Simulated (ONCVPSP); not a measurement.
# Transferability test, ONCV potential for Es (Z = 99)

einsteinium (Es), optimised norm-conserving Vanderbilt (ONCV), made with ONCVPSP 4.0.1 (PBE, scalar-relativistic). Core [Xe] 4f14 5d10, reference 5f11 6s2 6p6 7s2. Waves: 6s+7s: rc 2.10 bohr, ncon 4, nbas 8, qcut 6.7 1/bohr, 2 projectors; 6p: rc 2.15 bohr, ncon 3, nbas 8, qcut 6.4 1/bohr, 1 projector; d scattering state at 0.16 Ha: rc 2.10 bohr, ncon 4, nbas 7, qcut 3.8 1/bohr, 2 projectors, debl 2.6 Ha; 5f: rc 1.10 bohr, ncon 4, nbas 8, qcut 9.7 1/bohr, local. Local part: the f channel. Core correction: none.

In the d channel the program set the typed energies aside and used 0.050, 2.650 Ha.

Energies are relative to the spin-unpolarised reference configuration 5f11 6s2 6p6 7s2; without spin polarisation the order of configurations can differ from experiment.

```tsv
valence configuration	charge	ΔE all-electron (eV)	error AE − PS (meV)
5f10 6s2 6p6 7s0	+3	45.491	-21
5f11 6s1 6p6 7s2	+1	63.858	-120
```

(1) What are ΔE and the potential's error for 5f11 6s2 6p6 7s1?

(2) What are ΔE and the potential's error for 5f11 6s2 6p6 7s0?

Levels in the configuration 5f11 6s2 6p6 7s0:

```csv
level,all-electron (eV),pseudo (eV)
5f,-19.025,-19.026
6s,-72.772,-72.759
6p,-39.053,-39.043
```

Note: ghosts flagged at negative energy: s at -16.8 eV, p at -64.0 eV; GHOST(+) flagged for d at 108.6 eV. A true bound ghost makes a file unfit for plane-wave use.

Results:

(1) ΔE = 6.664 eV all-electron; the error (AE − PS) is -4.8 meV.

(2) ΔE = 19.143 eV all-electron; the error (AE − PS) is -13 meV.

Time and hardware: the ONCVPSP run behind this needed 4.1 s of wall time on one thread (processor not recorded).
